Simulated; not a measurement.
Reactions of CH₉FSi₃ (`FC([SiH3])[SiH2][SiH3]`).

Isolated molecules relaxed with PBE0-D4/def2-TZVP; ΔE leaves out vibrations. CCSD(T)/CBS is the MP2 limit (def2-TZVPP, def2-QZVPP) plus CCSD(T) − MP2 in def2-TZVPP, frozen cores. This one scheme is used for every species. Elements past krypton have def2 core potentials. For In outer-core shells are correlated without core-valence functions, which leaves a few kJ/mol of doubt a bond. One conformer a species, not always the lowest.

(1) Order these by ΔE at CCSD(T)/CBS, lowest first. (Estimate.)
A. `FC([SiH3])[SiH2][SiH3]` + `OCF` → `FCOC(F)[SiH3]` + disilane
B. `FC([SiH3])[SiH2][SiH3]` + H₂S → `[SiH3][SiH2]S` + `FC[SiH3]`
C. `FC([SiH3])[SiH2][SiH3]` + `BC(=C)O` → `BC(=C)[SiH2][SiH3]` + `OC(F)[SiH3]`
D. `FC([SiH3])[SiH2][SiH3]` + `CB(O)S` → `CB(S)O[SiH3]` + `FC[SiH2][SiH3]`
E. `FC([SiH3])[SiH2][SiH3]` + `[OH][In]([F])[SH]` → `[F][In]([SH])[O][SiH3]` + `FC[SiH2][SiH3]`

Largest T1 diagnostic: 0.016, for `[OH][In]([F])[SH]`.

## Answers

(1) E (-26.9 kcal/mol), D (-23.3 kcal/mol), B (-15.9 kcal/mol), C (-3.4 kcal/mol), A (+8.2 kcal/mol).

Wall-clock times of runs on species here: PBE0-D4/def2-TZVP vibrational analysis (10 runs), 2.9 s to 6.5 min each. They ran on 2 to 4 threads of various Arm Neoverse and Intel Xeon processors (where recorded). Some shared hosts; development build.
